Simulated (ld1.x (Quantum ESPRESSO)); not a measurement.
Plane-wave convergence, TM potential for Sb

* Element: antimony
* Generator: ld1.x (Quantum ESPRESSO) 7.5
* Type: norm-conserving Troullier–Martins (Kleinman–Bylander form)
* Functional: LDA (PZ)
* Relativity: scalar-relativistic
* Frozen core: [Kr] 4d10
* Valence charge: 5
* Reference configuration: 5s2 5p1 (charge +2)
* Partial waves: 5s (bound): rc 1.60 bohr; 5p (bound): rc 2.10 bohr
* Local potential: all-electron potential smoothed inside 1.85 bohr (lloc = -1)
* Core correction: a·sin(br)/r model core inside 1.50 bohr

The pseudo-atom Hamiltonian at the reference potential is diagonalised in spherical Bessel functions j_l(qr) that vanish at 20 bohr, with q² up to the cutoff. All-electron valence levels (Ry): 5s -2.1917, 5p -1.5003.

Task: How do the lowest levels (Ry) of each channel move with the cutoff, and are there ghosts?

Result:

```csv
cutoff (Ry),s #1,s #2,p #1,d #1,d #2,f #1,f #2,Σ f·Δε (mRy)
8,-2.1450,-0.7165,-1.4864,-1.0980,-0.4025,-0.3236,-0.1821,107.2
18,-2.1812,-1.2315,-1.4997,-1.2608,-0.4403,-0.3264,-0.1839,21.6
30,-2.1866,-1.8361,-1.5002,-1.2785,-0.4447,-0.3266,-0.1841,10.4
50,-2.1896,-1.8786,-1.5003,-1.2798,-0.4450,-0.3266,-0.1841,4.2
70,-2.1911,-1.8825,-1.5003,-1.2798,-0.4450,-0.3266,-0.1841,1.2
110,-2.1916,-1.8842,-1.5003,-1.2798,-0.4450,-0.3266,-0.1841,0.2
400,-2.1917,-1.8845,-1.5003,-1.2798,-0.4450,-0.3266,-0.1841,0.0
```

Result: ghost states, extra bound levels that the all-electron valence spectrum of the same l lacks: s at -25.6 eV, d at -17.4 eV (a true bound ghost makes a file unfit for plane-wave use); 10 mRy is reached at 35 Ry and 1 mRy at 90 Ry.

The run behind this took 1.9 s of wall time on one thread (processor not recorded).
